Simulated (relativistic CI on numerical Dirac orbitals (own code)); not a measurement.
# Fm³⁺: 6s photoemission

Computed with this model: Dirac-Coulomb-Breit CI, orbitals from a KLI potential per configuration, QED by a radiative potential, multiplet model of photoemission in the sudden approximation, unscaled Slater integrals; configurations [Rn] 5f11 → [Xe] 4f14 5d10 5f11 6s 6p6; 80 K; Lorentzian 2 eV and Gaussian 0.6 eV FWHM. Energies are those of the free ion, without screening or charge transfer. The energies are binding energies and can lie tens of eV above those of solids. Without intra-shell correlation the exchange splitting of an s hole comes out too large, often by half or more. S is read from ⟨S²⟩ = S(S + 1).

free ion: ground-state S = 1.44, centroid 98.76 eV. Peaks (eV, height): 97.6 (100), 101.2 (50).

Strongest unbroadened transitions for free ion:

| Energy (eV) | Relative strength |
| --- | --- |
| 97.43 | 100.0 |
| 98.54 | 36.3 |
| 101.30 | 47.4 |
| 102.12 | 0.3 |
| 102.74 | 4.7 |
| 103.82 | 0.0 |
| 105.87 | 0.0 |
